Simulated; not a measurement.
Reaction (formal exchange of groups at the Si–Ga bond): `[SiH3][Ga]([Cl])[Cl]` + `[CH3][GeH]([F])[F]` → `[CH3][Ge]([F])([F])[SiH3]` + `[Cl][GaH][Cl]`

Gas-phase electronic energies from the program, PBE0-D4/def2-TZVP geometries. CCSD(T)/CBS is the MP2 limit (def2-TZVPP, def2-QZVPP) plus CCSD(T) − MP2 in def2-TZVPP, frozen cores. Functionals use def2-TZVPP. B3LYP here is the variant with VWN-RPA as its local correlation; programs differ in this. For Ga, Ge outer-core shells are correlated without core-valence functions, which leaves a few kJ/mol of doubt a bond. Scalar relativity is left out up to krypton.

```csv
level,ΔE (kJ/mol)
B2PLYP,15.6
PBE,14.4
PBE0,15.4
B3LYP,15.1
HF/def2-TZVPP,16.1
MP2/def2-TZVPP,17.1
CCSD/def2-TZVPP,16.2
MP2/CBS(def2),16.8
```

Question: What does CCSD(T)/CBS give? (An estimate is asked.)

Answer: the program gave: +15.9 kJ/mol. The listed levels differ from it by -0.3, -1.5, -0.5, -0.8, 0.2, 1.2, 0.3, 0.9 kJ/mol.

Largest T1 diagnostic among the species: 0.012.

CCSD(T)/CBS has its own doubt, a few kJ/mol and more with outer-core shells, so smaller differences from it don't rank the levels.

Wall times of runs on species here: PBE0-D4/def2-TZVP vibrational analysis (3 runs), 37 to 97 s each. They ran on 2 threads of AMD EPYC 7R13 (where recorded), plus one NVIDIA H100 GPU for one of the runs. Some shared hosts and GPUs; development build.
